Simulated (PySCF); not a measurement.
## Telling isomers of C5H13ClOSi2 apart by NMR

Computed data (PySCF 2.14.0 with density-fitted response routines): GFN2-xTB geometry, GIAO PBE0/pcSseg-1 shieldings. Relativity neglected, no solvent model, one computed conformer, averaged over atoms made equivalent by symmetry, fast rotation or ring inversion.

δ = σ(ref) − σ, references computed at the same level: ¹H (σref 31.72), ¹³C (σref 186.93) vs TMS. Where no couplings were computed, multiplicities follow the n + 1 count of equivalent neighbours, and m marks all less simple cases (inequivalent or close neighbours, rings, F or P nearby). Shifts are as computed. Against solution values, carbons near 30 ppm lie about +3 ppm off and those near 130 ppm about +5 ppm; carbons on Cl a further +6 ppm. Of 1211 compounds with measured shifts, 218 miss one by over three times the rms of a fit or turn the order of signals round; such compounds aren't used in these exercises. Carbons bonded to Cl come out too deshielded.

(1) Tabulate the signals of `C=C(Cl)[SiH2]OC[SiH](C)C`, `CCO/C(=C\[SiH3])[SiH2]CCl`, `CC/C(=C\[SiH2]OC)[SiH2]Cl` and their relative energies.

(2) What is the quickest way to tell CCO/C(=C\[SiH3])[SiH2]CCl from CC/C(=C\[SiH2]OC)[SiH2]Cl?

(3) What is the quickest way to tell C=C(Cl)[SiH2]OC[SiH](C)C from CC/C(=C\[SiH2]OC)[SiH2]Cl?

(4) What is the quickest way to tell C=C(Cl)[SiH2]OC[SiH](C)C from CCO/C(=C\[SiH3])[SiH2]CCl?

Results:

(1) 
| SMILES | carbon types | δC | δH | E rel. (kcal/mol) |
| --- | --- | --- | --- | --- |
| C=C(Cl)[SiH2]OC[SiH](C)C | 1×C 2×CH2 2×CH3 | 149.3, 135.9, 57.1, -5.7 | 6.49 (m, 1H), 6.36 (m, 1H), 4.84 (s, 2H), 4.42 (m, 1H), 3.74 (d, 2H), 0.27 (d, 6H) | 19.1 |
| CCO/C(=C\[SiH3])[SiH2]CCl | 1×C 1×CH 2×CH2 1×CH3 | 174.2, 119.3, 67.3, 28.5, 17.8 | 5.68 (q, 1H), 4.75 (t, 2H), 4.10 (d, 3H), 4.06 (q, 2H), 3.11 (t, 2H), 1.46 (t, 3H) | 55.9 |
| CC/C(=C\[SiH2]OC)[SiH2]Cl | 1×C 1×CH 1×CH2 2×CH3 | 176.7, 146.1, 53.4, 35.5, 18.2 | 6.56 (t, 1H), 5.21 (s, 2H), 5.10 (d, 2H), 3.78 (s, 3H), 2.48 (q, 2H), 1.16 (t, 3H) | 0.0 |

Energies are electronic energies at PBE0/pcSseg-1 on these geometries, without zero-point or thermal terms, each for the one conformer computed, which needn't be the lowest.

(2) Both give the same number of carbon signals, but DEPT or the intensities differ. The first has an sp3 CH2 bonded to O at 67.3 ppm, the second a methyl carbon bonded to O (CH3) at 53.4 ppm. Their most deshielded carbons lie at 174.2 and 176.7 ppm. In the proton spectra the most deshielded non-exchanging signals are 5.68 (q, 1H) and 6.56 (t, 1H).

(3) Count the carbon signals: 4 against 5. The first has a terminal =CH2 carbon at 135.9 ppm, the second an alkene CH at 146.1 ppm. Their most deshielded carbons lie at 149.3 and 176.7 ppm.

(4) Count the carbon signals: 4 against 5. The first has a terminal =CH2 carbon at 135.9 ppm, the second a β carbon of an enol-ether or enamine type C=C (CH) at 119.3 ppm. Their most deshielded carbons lie at 149.3 and 174.2 ppm. In the proton spectra the most deshielded non-exchanging signals are 6.49 (m, 1H) and 5.68 (q, 1H).

Cost: 3 timed runs behind this (PBE0/pcSseg-1 NMR shielding; inputs of 22 atoms) took 92 s to 2.3 min of wall time each, on one thread of Arm Neoverse N1 or Intel Xeon at 2.7 GHz. The hosts were shared, so the times are rough.
